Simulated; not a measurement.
Consider the cleavage of the Al–B bond: `CN[BH][AlH2]` + CH₃SH → `C[S][AlH2]` + `BNC`.

Gas-phase electronic energies from the program, PBE0-D4/def2-TZVP geometries. CCSD(T)/CBS adds triple-zeta CCSD(T) − MP2 to the extrapolated MP2 energy (def2 sets, frozen cores). This one scheme is used for every species. DFT in def2-TZVPP. HSE06 is defined as in plane-wave codes. One conformer a species, not always the lowest.

```csv
level,ΔE (kcal/mol)
LDA (SPW92),-34.3
HSE06,-34.6
LC-ωPBE,-34.5
MP2/def2-TZVPP,-37.3
MP2/def2-QZVPP,-37.7
SCS-MP2/def2-QZVPP,-36.8
MP2/CBS(def2),-38.1
CCSD/CBS(def2),-35.7
```

What does CCSD(T)/CBS give? (An estimate is asked.)

Computed: -35.7 kcal/mol. The listed levels differ from it by 1.4, 1.1, 1.2, -1.6, -2.0, -1.1, -2.4, 0.0 kcal/mol.

Largest T1 diagnostic among the species: 0.014.

From PBE to PBE0 (25 % exact exchange), in def2-TZVPP and without D4, ΔE moves by −0.8 kcal/mol. At CCSD(T), def2-SVP lies +1.1 kcal/mol from the extrapolated value and def2-TZVPP +0.8 kcal/mol.

CCSD(T)/CBS has its own doubt, a few kJ/mol and more with outer-core shells, so smaller differences from it don't rank the levels.

Wall times of runs on species here (6 to 11 atoms): CCSD(T)/def2-SVP single point (4 runs), 0.2 to 4.1 s each; PBE0-D4/def2-TZVP vibrational analysis (4 runs), 7.5 s to 3.1 min each. They ran on 2 to 4 threads of various AMD EPYC, Arm Neoverse and Intel Xeon processors. The hosts were shared, so the times are rough. The program was a development build.
